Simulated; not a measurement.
Input:
A basis named .json is the Basis Set Exchange file of that set.

Input:
```yaml
crystal:
  periodic: [false, false, false]
  atoms:
    - {symbol: C, position_ang: [-1.40200846, -0.06372100, -0.07884553]}
    - {symbol: C, position_ang: [-0.83433440, -1.40913212, -0.05532326]}
    - {symbol: C, position_ang: [0.49524471, -1.42546253, 0.01897867]}
    - {symbol: C, position_ang: [1.29915314, -0.11273744, 0.07200857]}
    - {symbol: S, position_ang: [0.10258685, 1.25806178, 0.01344965]}
    - {symbol: H, position_ang: [-1.94183446, 0.17935240, -0.99729568]}
    - {symbol: H, position_ang: [-2.04109697, 0.16848289, 0.77654600]}
    - {symbol: H, position_ang: [1.09880002, -2.33585798, 0.04717445]}
    - {symbol: H, position_ang: [1.89794005, -0.04271835, 0.98912731]}
    - {symbol: H, position_ang: [1.99647189, -0.03192885, -0.77165710]}
basis:
  gaussian:
    orbitals: cc-pV_Q+d_Z.json
hamiltonian:
  xc: pbe
total_charge: -1
magnetization: {spin_polarized: false}
correlation: {method: rpa, electrons: outside_noble_gas}
```

**Question.** Predict the final energy.

**Answer.** -553.34090 Eh (RPA@PBE/cc-pV(Q+d)Z). The basis has 434 functions. The run takes around 90 core-seconds (rough).
